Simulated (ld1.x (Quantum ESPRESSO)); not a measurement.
**Cs: RRKJ pseudisation with PBE, scalar-relativistic reference atom.**

- Element: Cs (Z = 55)
- Generator: ld1.x (Quantum ESPRESSO) 7.5
- Type: norm-conserving RRKJ (Kleinman–Bylander form)
- Functional: PBE
- Relativity: scalar-relativistic
- Frozen core: [Xe]
- Valence charge: 1
- Reference configuration: 5d0 6s1 6p0
- Partial waves: 6s (bound): rc 3.20 bohr; 6p (bound, empty): rc 3.45 bohr; 5d (bound, empty): rc 4.20 bohr
- Local potential: the d channel
- Core correction: none

All-electron outer shells of the reference configuration (PBE, scalar-relativistic, ld1.x):

| shell | level (eV) | outermost node (bohr) | outermost maximum (bohr) |
| --- | --- | --- | --- |
| 5s | -26.73 | 0.82 | 1.54 |
| 5p | -13.52 | 0.89 | 1.79 |
| 6s | -2.09 | 2.11 | 4.80 |
| 6p | -0.74 | 2.61 | 6.72 |
| 5d | -0.38 | 1.06 | 3.51 |

Question: Does this generation succeed?

Answer: No. ld1.x (Quantum ESPRESSO) 7.5 stopped with "compute_chi: n is too large": the Bessel-function wave could not be built (negative determinant in compute_phi), and the routine for χ then failed on it.

The calculation behind this lasted 0.7 s of wall time on one thread (processor not recorded).
